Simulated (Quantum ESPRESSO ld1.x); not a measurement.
The numbers below are computed, except where a source is named.
The run below uses ld1.x (Quantum ESPRESSO 7.5).

```
 &input
    zed=87.0,
    iswitch=1,
    rel=0,
    dft='SLA-VWN',
    config='[Kr] 4d10 4f14 5s2 5p4',
    prefix='ld1',
    max_out_wfc=37,
    file_charge='ld1.rho',
 /
```

Command: `OMP_NUM_THREADS=1 ld1.x < ld1.in > ld1.out`

Output (excerpt):

```
     Program LD1 v.7.5 starts

     --------------------------- All-electron run ----------------------------

     atomic number is 87.00
     dft =SLA-VWN   lsd =0 sic =0 latt =0  beta=0.20 tr2=1.0E-14
     Exchange-correlation= SLA-VWN
                           (   1   2   0   0   0   0   0)
     mesh =2009 r(mesh) =  99.29467 a.u. xmin = -7.00 dx = 0.00800
     1 Ry =  13.60569312 eV

     n l     nl                  e(Ry)          e(Ha)          e(eV)
     1 0     1S 1( 2.00)     -6602.6687     -3301.3344    -89833.8845
     2 0     2S 1( 2.00)     -1159.2863      -579.6432    -15772.8940
     2 1     2P 1( 6.00)     -1120.7490      -560.3745    -15248.5669
     3 0     3S 1( 2.00)      -310.9313      -155.4656     -4230.4358
     3 1     3P 1( 6.00)      -292.2784      -146.1392     -3976.6503
     4 0     4S 1( 2.00)       -99.8155       -49.9078     -1358.0593
     4 1     4P 1( 6.00)       -91.3856       -45.6928     -1243.3638
     3 2     3D 1(10.00)      -257.3835      -128.6917     -3501.8807
     4 2     4D 1(10.00)       -75.7143       -37.8571     -1030.1449
     4 3     4F 1(14.00)       -54.1702       -27.0851      -737.0236
     5 0     5S 1( 2.00)       -43.9362       -21.9681      -597.7826
     5 1     5P 1( 4.00)       -40.5160       -20.2580      -551.2483

     final scf error:  3.8E-15 reached in  17 iterations

     Etot =  -44614.082257 Ry,  -22307.041128 Ha, -607005.512150 eV

     Ekin =   44602.409272 Ry,   22301.204636 Ha,  606846.693101 eV
     Encl = -103622.117615 Ry,  -51811.058808 Ha,-1409850.733025 eV
     Eh   =   15145.705957 Ry,    7572.852979 Ha,  206067.827382 eV
     Exc  =    -740.079871 Ry,    -370.039935 Ha,  -10069.299608 eV

     normalization and overlap integrals

     s(1S/1S) =  1.000000  <r> =   0.0174  <r2> =    0.0004  r(max) =   0.0116
     s(2S/2S) =  1.000000  <r> =   0.0730  <r2> =    0.0062  r(max) =   0.0627
     s(2P/2P) =  1.000000  <r> =   0.0616  <r2> =    0.0046  r(max) =   0.0485
     s(3S/3S) =  1.000000  <r> =   0.1825  <r2> =    0.0379  r(max) =   0.1703
     s(3P/3P) =  1.000000  <r> =   0.1732  <r2> =    0.0347  r(max) =   0.1598
     s(4S/4S) =  1.000000  <r> =   0.3921  <r2> =    0.1728  r(max) =   0.3731
     s(4P/4P) =  1.000000  <r> =   0.3923  <r2> =    0.1742  r(max) =   0.3701
     s(3D/3D) =  1.000000  <r> =   0.1504  <r2> =    0.0264  r(max) =   0.1247
     s(4D/4D) =  1.000000  <r> =   0.3903  <r2> =    0.1748  r(max) =   0.3585
     s(4F/4F) =  1.000000  <r> =   0.3804  <r2> =    0.1689  r(max) =   0.3079
     s(5S/5S) =  1.000000  <r> =   0.7716  <r2> =    0.6616  r(max) =   0.7543
     s(5P/5P) =  1.000000  <r> =   0.7944  <r2> =    0.7032  r(max) =   0.7727

     ------------------------ End of All-electron run ------------------------
```

Run on one thread of a shared host, so times are rough (Intel(R) Xeon(R) Processor @ 2.60GHz): 0.38 s of CPU time, 1.1 s wall, 17 iterations on 2009 mesh points.
